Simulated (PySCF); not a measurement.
Compound: C₈H₁₁BO.
SMILES: `C1=COC(B2CCCC2)=C1`

The closed-shell ground state was solved at several levels (PySCF, density fitting, gas phase, non-relativistic). Geometry: PBE0-D3(BJ)/def2-SVP, one conformer, isolated molecule.

```csv
level,basis functions,total energy (Eh),HOMO (eV),LUMO (eV),gap (eV),dipole (D)
CAM-B3LYP/def2-SVPD,291,-411.0408,-8.14,-0.24,7.90,1.31
CAM-B3LYP/pcSseg-1,225,-411.2754,-8.13,-0.20,7.93,1.37
```

(1) Estimate the row for PBE0/pcSseg-1, a basis of 225 functions; the other rows only guide the guess.

(2) Over all these levels, which gives the widest orbital gap and which the narrowest?

(3) How far do the dipole and the HOMO energy spread over the levels?

Results:

(1) Total energy -411.0072 Eh, HOMO -6.92 eV, LUMO -1.29 eV, gap 5.63 eV, dipole 1.41 D.

(2) CAM-B3LYP/pcSseg-1 (range-separated hybrid) has the widest, 7.93 eV, and PBE0/pcSseg-1 (global hybrid, 25 % exact exchange) the narrowest, 5.63 eV. The two share the basis. From the narrowest to the widest the HOMO moves by -1.21 eV and the LUMO by +1.09 eV.

(3) The dipole runs from 1.31 to 1.41 D (mean 1.36 D) and the HOMO from -8.14 to -6.92 eV.

Wall times with 21 atoms in the input: PBE0/pcSseg-1 NMR shielding, 42 s; CAM-B3LYP/pcSseg-1 NMR shielding, 57 s; TDDFT CAM-B3LYP/def2-SVPD, 4.8 min. They ran on one thread of Arm Neoverse V2. This isn't a like-for-like benchmark. The hosts were shared with other jobs, which can slow a run.
